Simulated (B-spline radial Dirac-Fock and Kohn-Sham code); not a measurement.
# Core-level shifts of plutonium with charge state

Level of theory: Dirac-Fock (average of configuration) total-energy differences with a finite nucleus, the Breit interaction including its frequency dependence, and self-energy and vacuum-polarisation corrections; an atomic code on a B-spline grid. Each ion is free and in its tabulated ground configuration. Correlation and solid-state effects are left out.

Reference: Pu¹⁰⁺, [Xe] 4f14 5d10 5f2 6s2 6p2, with M3 4738.9 eV, N1 1730.4 eV, N6 601.6 eV, O1 517.0 eV, P1 188.1 eV. Shifts from it, in eV (a dash: the subshell is empty, belongs to an open shell averaged over j, or its hole state is left out as unreliable):

| ion | configuration | M3 | N1 | N6 | O1 | P1 |
| --- | --- | --- | --- | --- | --- | --- |
| Pu¹¹⁺ | [Xe] 4f14 5d10 5f1 6s2 6p2 | +25.7 | +25.2 | +25.0 | +23.9 | +18.8 |
| Pu¹²⁺ | [Xe] 4f14 5d10 6s2 6p2 | +52.5 | +51.5 | +51.1 | +48.6 | +38.2 |
| Pu¹³⁺ | [Xe] 4f14 5d10 6s2 6p1 | +73.5 | +72.2 | +71.7 | +68.4 | +54.0 |
| Pu¹⁴⁺ | [Xe] 4f14 5d10 6s2 | +95.0 | +93.4 | +92.9 | +88.6 | +70.1 |

Values without a named source are computed, but for edge energies of neutral atoms, which are taken from tables.
